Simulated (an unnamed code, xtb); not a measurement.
Species: bromoborane, sum formula BH2Br (charge 0, singlet). SMILES: BBr

Atoms: B1, Br2, H3, H4. Bonds: B1-Br2, B1-H3, B1-H4.

Optimised bond lengths (Å) and angles (degrees) at several levels: GFN2-xTB with xtb; PBE/def2-TZVP with the unnamed code; PBE0/def2-TZVP with the unnamed code.

```tsv
coordinate	GFN2-xTB	PBE/def2-TZVP	PBE0/def2-TZVP
B1-Br2	1.842	___	1.891
B1-H3	1.170	___	1.189
Br2-B1-H3	119.1	___	117.8
H3-B1-H4	121.9	___	124.4
```

Problem. What belongs in the gaps?

Solution. 
- B1-Br2, PBE/def2-TZVP: 1.901
- B1-H3, PBE/def2-TZVP: 1.195
- Br2-B1-H3, PBE/def2-TZVP: 117.7
- H3-B1-H4, PBE/def2-TZVP: 124.7
